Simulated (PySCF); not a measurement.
The PySCF input:
```python
from pyscf import gto, scf

mol = gto.M(
    atom='''
F    -0.021022    1.090998   -0.294972
O     0.159189    0.002840    0.494662
F    -0.050006   -1.095741   -0.273088
H    -0.634258    0.019968    1.155242
''',
    basis='def2-sv(p)',
    charge=1,
    spin=0,
    verbose=4,
)

mf = scf.RHF(mol)
mf.kernel()
```

Question: Estimate the number of basis functions that HF/def2-SV(P) (PySCF) returns for this input.

Answer: 44

Question: Estimate the HOMO-LUMO gap that HF/def2-SV(P) returns for this input.

Answer: 21.00 eV

Question: Predict the Mulliken (on the basis functions themselves) charges in atom order from HF/def2-SV(P).

Answer: F1 0.10, O2 0.24, F3 0.10, H4 0.56
